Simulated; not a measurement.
Input for Ga(Cl)3(SH2) (Cl3GaH2S), SMILES S.[Cl][Ga]([Cl])[Cl] (of its parts, which are bonded in the computed structure), neutral, multiplicity 1, PBE-D3(BJ)/def2-SVP.

Input:
```yaml
crystal:
  periodic: [false, false, false]
  atoms:
    - {symbol: Ga, position_ang: [0.23658509, 0.16430443, -0.01351729]}
    - {symbol: Cl, position_ang: [1.47411522, -0.92261442, -1.38270819]}
    - {symbol: Cl, position_ang: [0.63202648, -0.10170617, 2.08367101]}
    - {symbol: Cl, position_ang: [-0.58328135, 2.04919123, -0.61754427]}
    - {symbol: S, position_ang: [-1.83964888, -1.22699932, -0.15538055]}
    - {symbol: H, position_ang: [-1.34753263, -2.24156699, 0.58537906]}
    - {symbol: H, position_ang: [-2.44084872, -0.64268219, 0.90163038]}
basis:
  gaussian:
    orbitals: def2-SVP
hamiltonian:
  xc: pbe
  dispersion: d3bj
relax: {f_tol: 0.002, max_steps: 200}
```

It prints:

```
[...]
reference -100768.95719613 eV, -3703.1908733054 hartree; 50, 50 occupied and 64, 64 virtual orbitals, 1261 factors
relax step  19: F+E_penalty+E_count = -100769.21059975 eV  Δ(F+E_penalty+E_count) = +5.232e-4 eV  max|allowed force component| = 3.066e-1 eV/Å  Δτ_max = 0.1098 Å  (23 SCF iters, rejected (line search))
these checks for a lower state are left out or cut short: starts, cluster_reference, orbital_swaps, neighbouring_geometries, increment
integrals: 0.07 GiB planned
1261 factors; their error is unknown
mean field: 0.34 GiB planned
mean field -100768.95862818 eV, -3703.1909259324 hartree, gradient 2.3e-5 eV, S^2 0.000000; 0 other end points of the search recorded, 0 dependent functions left out
the calculation of the forces begins
reference -100768.95866512 eV, -3703.1909272899 hartree; 50, 50 occupied and 64, 64 virtual orbitals, 1261 factors
relax step  20: F+E_penalty+E_count = -100769.21232362 eV  Δ(F+E_penalty+E_count) = -1.201e-3 eV  max|allowed force component| = 3.099e-2 eV/Å  Δτ_max = 0.0549 Å  (24 SCF iters, accepted)
these checks for a lower state are left out or cut short: starts, cluster_reference, orbital_swaps, neighbouring_geometries, increment
integrals: 0.07 GiB planned
1261 factors; their error is unknown
mean field: 0.34 GiB planned
mean field -100768.95958250 eV, -3703.1909610028 hartree, gradient 2.2e-5 eV, S^2 0.000000; 0 other end points of the search recorded, 0 dependent functions left out
the calculation of the forces begins
reference -100768.95961939 eV, -3703.1909623587 hartree; 50, 50 occupied and 64, 64 virtual orbitals, 1261 factors
relax step  21: F+E_penalty+E_count = -100769.21362604 eV  Δ(F+E_penalty+E_count) = -1.302e-3 eV  max|allowed force component| = 6.114e-2 eV/Å  Δτ_max = 0.0548 Å  (23 SCF iters, accepted)
these checks for a lower state are left out or cut short: starts, cluster_reference, orbital_swaps, neighbouring_geometries, increment
integrals: 0.07 GiB planned
1261 factors; their error is unknown
mean field: 0.34 GiB planned
mean field -100768.96053119 eV, -3703.1909958666 hartree, gradient 3.5e-5 eV, S^2 0.000000; 0 other end points of the search recorded, 0 dependent functions left out
the calculation of the forces begins
reference -100768.96056806 eV, -3703.1909972216 hartree; 50, 50 occupied and 64, 64 virtual orbitals, 1261 factors
relax step  22: F+E_penalty+E_count = -100769.21454240 eV  Δ(F+E_penalty+E_count) = -9.164e-4 eV  max|allowed force component| = 2.044e-1 eV/Å  Δτ_max = 0.0823 Å  (23 SCF iters, accepted)
these checks for a lower state are left out or cut short: starts, cluster_reference, orbital_swaps, neighbouring_geometries, increment
integrals: 0.07 GiB planned
1261 factors; their error is unknown
mean field: 0.34 GiB planned
mean field evaluation 128: about -100768.9610 eV, gradient 1.4e-5 eV
mean field -100768.96101407 eV, -3703.1910136120 hartree, gradient 2.0e-5 eV, S^2 0.000000; 0 other end points of the search recorded, 0 dependent functions left out
the calculation of the forces begins
reference -100768.96105089 eV, -3703.1910149653 hartree; 50, 50 occupied and 64, 64 virtual orbitals, 1261 factors
relax step  23: F+E_penalty+E_count = -100769.21552611 eV  Δ(F+E_penalty+E_count) = -9.837e-4 eV  max|allowed force component| = 1.657e-1 eV/Å  Δτ_max = 0.0443 Å  (23 SCF iters, accepted)
these checks for a lower state are left out or cut short: starts, cluster_reference, orbital_swaps, neighbouring_geometries, increment
integrals: 0.07 GiB planned
1261 factors; their error is unknown
mean field: 0.34 GiB planned
mean field -100768.96326657 eV, -3703.1910963899 hartree, gradient 3.5e-5 eV, S^2 0.000000; 0 other end points of the search recorded, 0 dependent functions left out
the calculation of the forces begins
reference -100768.96330329 eV, -3703.1910977394 hartree; 50, 50 occupied and 64, 64 virtual orbitals, 1261 factors
relax step  24: F+E_penalty+E_count = -100769.21791598 eV  Δ(F+E_penalty+E_count) = -2.390e-3 eV  max|allowed force component| = 4.413e-2 eV/Å  Δτ_max = 0.0797 Å  (24 SCF iters, accepted)
these checks for a lower state are left out or cut short: starts, cluster_reference, orbital_swaps, neighbouring_geometries, increment
integrals: 0.07 GiB planned
1261 factors; their error is unknown
mean field: 0.34 GiB planned
mean field -100768.96369237 eV, -3703.1911120378 hartree, gradient 5.0e-5 eV, S^2 0.000000; 0 other end points of the search recorded, 0 dependent functions left out
the calculation of the forces begins
reference -100768.96372904 eV, -3703.1911133853 hartree; 50, 50 occupied and 64, 64 virtual orbitals, 1261 factors
relax step  25: F+E_penalty+E_count = -100769.21814268 eV  Δ(F+E_penalty+E_count) = -2.267e-4 eV  max|allowed force component| = 1.648e-1 eV/Å  Δτ_max = 0.1099 Å  (22 SCF iters, accepted)
these checks for a lower state are left out or cut short: starts, cluster_reference, orbital_swaps, neighbouring_geometries, increment
integrals: 0.07 GiB planned
1261 factors; their error is unknown
mean field: 0.34 GiB planned
mean field -100768.96479511 eV, -3703.1911525626 hartree, gradient 1.9e-5 eV, S^2 0.000000; 0 other end points of the search recorded, 0 dependent functions left out
the calculation of the forces begins
reference -100768.96483177 eV, -3703.1911539098 hartree; 50, 50 occupied and 64, 64 virtual orbitals, 1261 factors
relax step  26: F+E_penalty+E_count = -100769.21952527 eV  Δ(F+E_penalty+E_count) = -1.383e-3 eV  max|allowed force component| = 5.009e-2 eV/Å  Δτ_max = 0.0113 Å  (25 SCF iters, accepted)
these checks for a lower state are left out or cut short: starts, cluster_reference, orbital_swaps, neighbouring_geometries, increment
integrals: 0.07 GiB planned
1261 factors; their error is unknown
mean field: 0.34 GiB planned
mean field -100768.96533652 eV, -3703.1911724593 hartree, gradient 1.8e-5 eV, S^2 0.000000; 0 other end points of the search recorded, 0 dependent functions left out
the calculation of the forces begins
reference -100768.96537318 eV, -3703.1911738065 hartree; 50, 50 occupied and 64, 64 virtual orbitals, 1261 factors
relax step  27: F+E_penalty+E_count = -100769.22005300 eV  Δ(F+E_penalty+E_count) = -5.277e-4 eV  max|allowed force component| = 5.326e-3 eV/Å  Δτ_max = 0.0331 Å  (23 SCF iters, accepted)
these checks for a lower state are left out or cut short: starts, cluster_reference, orbital_swaps, neighbouring_geometries, increment
integrals: 0.07 GiB planned
1261 factors; their error is unknown
mean field: 0.34 GiB planned
mean field -100768.96559989 eV, -3703.1911821378 hartree, gradient 2.4e-5 eV, S^2 0.000000; 0 other end points of the search recorded, 0 dependent functions left out
the calculation of the forces begins
reference -100768.96563651 eV, -3703.1911834836 hartree; 50, 50 occupied and 64, 64 virtual orbitals, 1261 factors
relax step  28: F+E_penalty+E_count = -100769.22034652 eV  Δ(F+E_penalty+E_count) = -2.935e-4 eV  max|allowed force component| = 4.751e-2 eV/Å  Δτ_max = 0.0598 Å  (23 SCF iters, accepted)
these checks for a lower state are left out or cut short: starts, cluster_reference, orbital_swaps, neighbouring_geometries, increment
integrals: 0.07 GiB planned
1261 factors; their error is unknown
mean field: 0.34 GiB planned
mean field -100768.96594308 eV, -3703.1911947500 hartree, gradient 1.9e-5 eV, S^2 0.000000; 0 other end points of the search recorded, 0 dependent functions left out
the calculation of the forces begins
reference -100768.96597973 eV, -3703.1911960967 hartree; 50, 50 occupied and 64, 64 virtual orbitals, 1261 factors
relax step  29: F+E_penalty+E_count = -100769.22041725 eV  Δ(F+E_penalty+E_count) = -7.073e-5 eV  max|allowed force component| = 2.376e-2 eV/Å  Δτ_max = 0.0234 Å  (23 SCF iters, accepted)
these checks for a lower state are left out or cut short: starts, cluster_reference, orbital_swaps, neighbouring_geometries, increment
integrals: 0.07 GiB planned
1261 factors; their error is unknown
mean field: 0.34 GiB planned
mean field evaluation 160: about -100769.0377 eV, gradient 2.7e-1 eV
mean field -100768.96593110 eV, -3703.1911943095 hartree, gradient 2.0e-5 eV, S^2 0.000000; 0 other end points of the search recorded, 0 dependent functions left out
the calculation of the forces begins
reference -100768.96596775 eV, -3703.1911956565 hartree; 50, 50 occupied and 64, 64 virtual orbitals, 1261 factors
relax step  30: F+E_penalty+E_count = -100769.22046963 eV  Δ(F+E_penalty+E_count) = -5.238e-5 eV  max|allowed force component| = 7.579e-3 eV/Å  Δτ_max = 0.0057 Å  (25 SCF iters, accepted)
these checks for a lower state are left out or cut short: starts, cluster_reference, orbital_swaps, neighbouring_geometries, increment
integrals: 0.07 GiB planned
1261 factors; their error is unknown
mean field: 0.34 GiB planned
mean field -100768.96586742 eV, -3703.1911919695 hartree, gradient 7.5e-5 eV, S^2 0.000000; 0 other end points of the search recorded, 0 dependent functions left out
the calculation of the forces begins
reference -100768.96590406 eV, -3703.1911933159 hartree; 50, 50 occupied and 64, 64 virtual orbitals, 1261 factors
relax step  31: F+E_penalty+E_count = -100769.22048390 eV  Δ(F+E_penalty+E_count) = -1.427e-5 eV  max|allowed force component| = 4.131e-3 eV/Å  Δτ_max = 0.0034 Å  (18 SCF iters, accepted)
these checks for a lower state are left out or cut short: starts, cluster_reference, orbital_swaps, neighbouring_geometries, increment
integrals: 0.07 GiB planned
1261 factors; their error is unknown
mean field: 0.34 GiB planned
mean field -100768.96586393 eV, -3703.1911918412 hartree, gradient 2.4e-5 eV, S^2 0.000000; 0 other end points of the search recorded, 0 dependent functions left out
the calculation of the forces begins
reference -100768.96590057 eV, -3703.1911931876 hartree; 50, 50 occupied and 64, 64 virtual orbitals, 1261 factors
relax step  32: F+E_penalty+E_count = -100769.22048555 eV  Δ(F+E_penalty+E_count) = -1.654e-6 eV  max|allowed force component| = 1.804e-4 eV/Å  Δτ_max = 0.0014 Å  (17 SCF iters, accepted)
these checks for a lower state are left out or cut short: starts, cluster_reference, orbital_swaps, neighbouring_geometries, increment
integrals: 0.07 GiB planned
1261 factors; their error is unknown
mean field: 0.34 GiB planned
mean field -100768.96586636 eV, -3703.1911919303 hartree, gradient 4.1e-5 eV, S^2 0.000000; 0 other end points of the search recorded, 0 dependent functions left out
the calculation of the forces begins
reference -100768.96590299 eV, -3703.1911932767 hartree; 50, 50 occupied and 64, 64 virtual orbitals, 1261 factors
relax step  33: F+E_penalty+E_count = -100769.22048609 eV  Δ(F+E_penalty+E_count) = -5.371e-7 eV  max|allowed force component| = 5.452e-4 eV/Å  Δτ_max = 0.0024 Å  (17 SCF iters, accepted)
integrals: 0.07 GiB planned
1261 factors; their error is unknown
mean field: 0.34 GiB planned
mean field -100768.96586636 eV, -3703.1911919303 hartree, gradient 4.1e-5 eV, S^2 0.000000; 1 other end points of the search recorded, 0 dependent functions left out
the calculation of the forces begins
reference -100768.96590299 eV, -3703.1911932767 hartree; 50, 50 occupied and 64, 64 virtual orbitals, 1261 factors
Total energy: -100769.22052273 eV, -3703.2005503794 hartree
Atom 0 at     0.309240     0.038173    -0.006819 Å, force     0.000207     0.000034     0.000130 eV/Å
Atom 1 at     1.541620    -0.654909    -1.639305 Å, force    -0.000092     0.000058     0.000128 eV/Å
Atom 2 at     0.946659    -0.406910     2.026280 Å, force    -0.000110     0.000039    -0.000329 eV/Å
Atom 3 at    -0.816835     1.881277    -0.276775 Å, force     0.000038    -0.000065     0.000031 eV/Å
Atom 4 at    -1.709389    -1.569265    -0.058990 Å, force    -0.000392     0.000381     0.000545 eV/Å
Atom 5 at    -1.598550    -1.717344     1.294120 Å, force    -0.000023    -0.000024    -0.000341 eV/Å
Atom 6 at    -2.541330    -0.493096     0.063018 Å, force     0.000371    -0.000423    -0.000165 eV/Å
Dipole moment:    -0.798698    -0.456050     0.158535 e Å
```

The calculation finished and met its thresholds.
